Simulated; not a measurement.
Species: C₂H₅O₂Si, net charge 0, doublet state. It need not be the lowest isomer of its formula. 
Coordinates optimised at B3LYP-D3(BJ)/def2-TZVP:
```
O
C 1 1.3556
O 2 1.2191 1 121.71
C 2 1.4387 3 124.33 1 -180.00
H 4 1.0789 2 118.32 3 0.00
H 4 1.0793 5 120.76 2 180.00
Si 1 1.6916 2 118.93 3 0.00
H 7 1.4751 1 110.60 2 -61.87
H 7 1.4751 8 111.28 1 -123.35
H 7 1.4755 8 110.57 9 -123.28
```
Charge 0, spin multiplicity 2.

Total electronic energies in hartree. Valence correlation only, unless marked. UHF or UKS for open shells. Spin-orbit coupling is left out. Non-relativistic. Basis-set limits of correlation are two-point, X^-3; Hartree-Fock from the larger set. [CCSD(T)-MP2]/basis is that difference in the basis named.

```csv
level,program,energy (Eh)
PBE/def2-TZVPD,unnamed code,-518.84113
r2SCAN/def2-TZVPD,unnamed code,-519.11312
r2SCAN-D3(BJ)/def2-TZVPD,unnamed code + dftd3,-519.11511
PBE0/STO-3G,unnamed code,-512.37228
r2SCANh/def2-TZVPD,unnamed code,-519.09762
B2PLYP-D4/def2-TZVPD,unnamed code + dftd4,-518.97109
CCSD/cc-pwCVTZ,unnamed code,-518.35442
"RI-MP2/CBS(cc-pV(T+d)Z,cc-pV(Q+d)Z)+[CCSD(T)-MP2]/cc-pV(D+d)Z",unnamed code,-518.5056
"CCSD(T)/CBS(cc-pV(T+d)Z,cc-pV(Q+d)Z)",unnamed code,-518.5023
```

Totals of different functionals don't rank their quality; only differences between species are comparable.
